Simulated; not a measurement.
The gradient vanishes at this geometry of Al2H4O3.

```xyz
9

Al     2.3768    -0.5876    -0.2922
O     -1.2438     1.6717     0.9313
O     -2.0515    -0.8575    -0.5262
Al    -0.8801     0.2163     0.1083
O      0.7431    -0.1869    -0.0911
H      3.1245    -0.0723    -1.6000
H      3.0842    -1.4599     0.8363
H     -2.1551     1.9576     1.0773
H     -2.9980    -0.6815    -0.4437
```
Charge 0, spin multiplicity 1.

**Question.** A frequency calculation with PBE/def2-TZVP, restricted follows. What does it show?

**Answer.** Minimum. Modes (cm⁻¹): 46, 59, 76, 215, 253, 258 (the lowest ones). Another start of this set ends 0.193 eV lower at this level ([OH][AlH][O][AlH][OH]; C1).
